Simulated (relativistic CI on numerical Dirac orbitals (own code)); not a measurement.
## Es³⁺ (5f10) in a crystal field

Calculated by Dirac-Coulomb-Breit CI, separate exchange-only KLI orbitals for each configuration, model QED, valence Slater integrals scaled by 0.85, one configuration in a parametric crystal field (own radial code).

Field parameters in Wybourne normalisation; cubic f-shell fields have B⁴₄ = √(5/14) B⁴₀ and B⁶₄ = −√(7/2) B⁶₀. The field is a parameter set, without covalency.

S is read from ⟨S²⟩ = S(S + 1).

Powder χT (cm³ K mol⁻¹) by Van Vleck's formula, with temperature-independent terms:

```tsv
Field	2 K	5 K	10 K	20 K	50 K	100 K	200 K	300 K
C2v, B20 = 120, B22 = -580, B40 = 1170, B42 = 1200, B44 = -1350, B60 = 240, B62 = 130, B64 = -580, B66 = 870 cm⁻¹	1.46	3.66	6.8	9.44	11.1	12.1	12.8	13.1
C2v, B20 = -1370, B22 = 550, B40 = -2300, B42 = 830, B44 = -1170, B60 = -1470, B62 = -740, B64 = 0, B66 = -230 cm⁻¹	0.776	1.94	3.83	6.84	10.7	12.2	12.8	13.1
D3d, B20 = 870, B40 = -1950, B43 = -2020, B60 = 1520, B63 = 930, B66 = 1240 cm⁻¹	1.23	3.06	5.84	8.92	10.9	11.7	12.5	12.8
D3h, B20 = 1580, B40 = -1480, B60 = 90, B66 = 1660 cm⁻¹	2.76	5.81	7.92	9.49	11	12	12.7	13
Oh, B40 = 6440, B60 = 1660 cm⁻¹	0.457	1.14	2.28	4.52	8.74	10.6	11.5	12
Oh, B40 = -6880, B60 = -1490 cm⁻¹	4.05	4.48	5.19	6.51	8.85	10.5	11.9	12.5
```

**Question.** For C2v, B20 = 120, B22 = -580, B40 = 1170, B42 = 1200, B44 = -1350, B60 = 240, B62 = 130, B64 = -580, B66 = 870 cm⁻¹: what effective moment follows at 300 K?

**Answer.** μ_eff = √(8χT) = 10.23 μB. The LS value g√(J(J + 1)) of the free ion's 5I_8 level is 10.61 μB. The level holds only 76 % of that term, so intermediate coupling accounts for much of any difference.
